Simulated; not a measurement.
Results of a calculation; reference values are marked as such.
Hs III, configuration [Rn] 5f14 6d5 7s1 (the NIST ground configuration).

Level of theory: scalar-relativistic Kohn-Sham, r2SCAN, spin-unpolarised, spherical densities, finite nucleus; meta-GGA in the generalised Kohn-Sham scheme; Fermi nuclear charge, rms radius 5.97 fm (estimated from 0.836 A^(1/3) + 0.57 fm); hard spherical wall at 6 bohr (a radial shooting solver on a logarithmic mesh with Libxc functionals).

Energy parts (eV):
| part | energy |
|---|---|
| total | -1157284.69 |
| kinetic | 1486482.73 |
| electron-nucleus | -3041775.16 |
| Hartree | 415298.84 |
| exchange-correlation | -17291.11 |

Orbitals (lengths in bohr, moments of r in powers of bohr; <r^-3> diverges for s and p1/2; r(max) is where P^2 peaks):
| orbital | occ. | eigenvalue (eV) | <r^4> | <r^-3> | r(max) | <1/r> |
|---|---|---|---|---|---|---|
| 1s | 2 | -174320.7 | 7.846e-08 | - | 0.005801 | 170.6 |
| 2s | 2 | -34915.27 | 9.792e-06 | - | 0.03681 | 40.33 |
| 2p | 6 | -26902.71 | 0.00001108 | 97510 | 0.03346 | 29.85 |
| 3s | 2 | -9289.296 | 0.0003462 | - | 0.1059 | 14.51 |
| 3p | 6 | -7134.048 | 0.0004874 | 25300 | 0.1132 | 11.66 |
| 3d | 10 | -5717.465 | 0.0003899 | 2336 | 0.09364 | 10.55 |
| 4s | 2 | -2615.906 | 0.006515 | - | 0.2348 | 6.350 |
| 4p | 6 | -1915.938 | 0.01015 | 7230 | 0.2595 | 5.277 |
| 4d | 10 | -1373.847 | 0.01239 | 626.9 | 0.2621 | 4.731 |
| 4f | 14 | -855.8964 | 0.01165 | 146.3 | 0.2222 | 4.375 |
| 5s | 2 | -663.9192 | 0.09920 | - | 0.4718 | 2.971 |
| 5p | 6 | -435.5462 | 0.1756 | 1970 | 0.5351 | 2.469 |
| 5d | 10 | -241.6993 | 0.3124 | 149.2 | 0.5902 | 2.101 |
| 5f | 14 | -63.1499 | 1.003 | 23.45 | 0.6683 | 1.631 |
| 6s | 2 | -125.7247 | 1.972 | - | 0.9554 | 1.317 |
| 6p | 6 | -67.5586 | 5.102 | 354.2 | 1.160 | 1.012 |
| 6d | 5 | -23.0201 | 26.04 | 14.65 | 1.551 | 0.6803 |
| 6f | 0 | -0.6718 | 200.1 | 0.5408 | 3.419 | 0.3351 |
| 7s | 1 | -23.6282 | 63.57 | - | 2.233 | 0.5137 |
| 7p | 0 | -12.7991 | 143.9 | 51.98 | 2.941 | 0.3980 |
| 7d | 0 | -1.8553 | 261.1 | 4.961 | 3.932 | 0.3585 |

The highest occupied level is 6d at -23.020 eV. The electron density at the nucleus is 2.819e+07 e/bohr^3 (large components only). The pressure on the wall is 0.485 GPa. The density falls to 0.001 e/bohr^3 at r = 3.97 bohr.

Time and hardware: the calculation behind this took 0.22 s of wall time on one thread (processor not recorded).
